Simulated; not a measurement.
Reactions of `F[SiH]1C=N1`.

Program: an electronic-structure code. Geometries: PBE0-D4/def2-TZVP. ΔE: electronic, gas phase. CCSD(T)/CBS adds triple-zeta CCSD(T) − MP2 to the extrapolated MP2 energy (def2 sets, frozen cores). This one scheme is used for every species. For Br, Ga outer-core shells are correlated without core-valence functions, which leaves a few kJ/mol of doubt a bond. Scalar relativity is left out up to krypton. One conformer a species, not always the lowest.

| reaction | HF/CBS(def2) (kcal/mol) | CCSD(T)/CBS(def2) (kcal/mol) |
| --- | --- | --- |
| `F[SiH]1C=N1` + `N=C[SiH3]` → `N=C[SiH]1C=N1` + `F[SiH3]` | -0.7 | -1.9 |
| `F[SiH]1C=N1` + `CBF` → `C[SiH]1C=N1` + `FBF` | -3.0 | -5.1 |
| `F[SiH]1C=N1` + `C[SiH3]` → `C[SiH2][SiH]1C=N1` + H–F | 40.5 | 29.1 |
| `F[SiH]1C=N1` + `CCCCCCCO` → `CC[Si]1(F)C=N1` + `CCCCCO` | -10.7 | -10.9 |
| `F[SiH]1C=N1` + `OBCBr` → `BrC[SiH]1C=N1` + `OBF` | 0.1 | -1.7 |
| `F[SiH]1C=N1` + `[NH2][GaH][O][SiH3]` → `N[SiH]1C=N1` + `[F][GaH][O][SiH3]` | 4.4 | 6.9 |
| `F[SiH]1C=N1` + `NC1NCO1` → `N[Si]1(F)C=N1` + `C1NCO1` | -24.4 | -20.9 |
| `F[SiH]1C=N1` + `OC[SiH](F)S` → `O[Si]1(F)C=N1` + `C[SiH](F)S` | -54.7 | -51.8 |
| `F[SiH]1C=N1` + `CB(Cl)CBr` → `Br[SiH]1C=N1` + `CB(Cl)CF` | 18.9 | 20.5 |
| `F[SiH]1C=N1` + `COC=N` → `CO[SiH]1C=N1` + `N=CF` | 18.5 | 19.6 |

Largest T1 diagnostic: 0.016, for `N=C[SiH]1C=N1`.

Wall times of runs on species here: PBE0-D4/def2-TZVP vibrational analysis (24 runs), 1.2 s to 3.4 min each. They ran on 2 to 4 threads of various AMD EPYC, Arm Neoverse and Intel Xeon processors (where recorded), plus one NVIDIA H100 GPU for one of the runs. Some shared hosts and GPUs; development build.
